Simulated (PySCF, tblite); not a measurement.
Computed geometry: GFN2-xTB, gas phase. One conformer each, none proved a minimum here. Atom numbers follow the mapped SMILES.

Question: Rank these C–C bonds from shortest to longest.
A. C6–C7 in `[CH3:1][S:2][Si@H:3]([PH2:4])[CH:5]1[CH2:6][CH2:7]1` with C1–S2–Si3–P4 -35°, S2–Si3–P4–H -178° and 89°, S2–Si3–C5–C6 -74°
B. C1–C2 in `[CH3:1][CH2:2][Si:3]1([PH2:4])[CH2:5][S:6][CH2:7]1` with C1–C2–Si3–P4 -41°, C2–Si3–P4–H 84° and 177°
C. C1–C2 in `[CH3:1][C:2]([CH3:3])([CH3:4])[C:5]#[P:6]`

Answer: A (1.488 Å), B (1.522 Å), C (1.535 Å).

- 1.488 Å: drawn single, both ends three-membered-ring carbon, in a 3-membered ring
- 1.522 Å: drawn single, methyl carbon to sp3 carbon bound to silicon
- 1.535 Å: drawn single, methyl carbon to quaternary sp3 carbon

Question: Order these C–C–C angles, narrowest first.
A. C6–C5–C7 in `[CH3:1][S:2][Si@H:3]([PH2:4])[CH:5]1[CH2:6][CH2:7]1` with C1–S2–Si3–P4 -35°, S2–Si3–P4–H -178° and 89°, S2–Si3–C5–C6 -74°
B. C3–C2–C4 in `[CH3:1][C:2]([CH3:3])([CH3:4])[C:5]#[P:6]`
C. C6–C7–C8 in `[CH3:1][O:2][C:3](=[O:4])[C@@H:5]1[CH2:6][CH2:7][CH2:8][S@+:9]1[CH3:10]` (charge +1) with C1–O2–C3–O4 -2°, O2–C3–C5–C6 -133°, C3–C5–C6–C7 -160°, C5–C6–C7–C8 50°, C6–C7–C8–S9 -38°, C7–C8–S9–C10 120°

Answer: A (59.3°), C (106.3°), B (110.1°).

Time and hardware: 4 timed runs behind this (inputs of 15 to 23 atoms) took 0.72 to 58 s of wall time each, on one thread of Arm Neoverse N1 or Arm Neoverse V2 (where recorded). Some hosts were shared with other jobs, which can slow a run.
